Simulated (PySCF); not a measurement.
The multiplicity was assumed; other spin states weren't computed. def2 core potentials replace the inner electrons of In. The geometry has D3h symmetry (within 0.05 Å) and had no frequency check at the DFT level, so a distortion to lower symmetry isn't ruled out.

Delta-SCF ions had no search for a lower state. Excitations are Tamm–Dancoff values on a coarser integration grid. The basis has no diffuse functions, so Rydberg states are missing or too high.

In3P3 cluster started as a six-membered ring (charge 0, multiplicity 1)

Method: PySCF 2.14.0 with PBE0-D3(BJ)/def2-SVP.

| Quantity | Result |
|---|---|
| HOMO | -5.90 eV |
| dipole moment | 0.00 D |
| LUMO | -4.00 eV |
| HOMO–LUMO gap | 1.90 eV |
| S1 excitation (TDA) | 0.83 eV |
| S1 oscillator strength | 0.000 |
| T1 excitation (TDA) | 0.72 eV |
| S1–T1 gap (TDA) | 0.11 eV |
| vertical ionisation energy (Delta-SCF) | 7.34 eV |
| vertical electron affinity (Delta-SCF) | 2.61 eV |
| total energy | -1593.8363 Ha |
| cost | very roughly 6 core-minutes |

```xyz
6

In     1.7969    -0.0007    -0.0003
P      1.3823     2.3918    -0.0009
In    -0.8978     1.5566     0.0000
P     -2.7625     0.0012     0.0012
In    -0.8991    -1.5558     0.0002
P      1.3803    -2.3930    -0.0003
```
Charge 0, spin multiplicity 1.
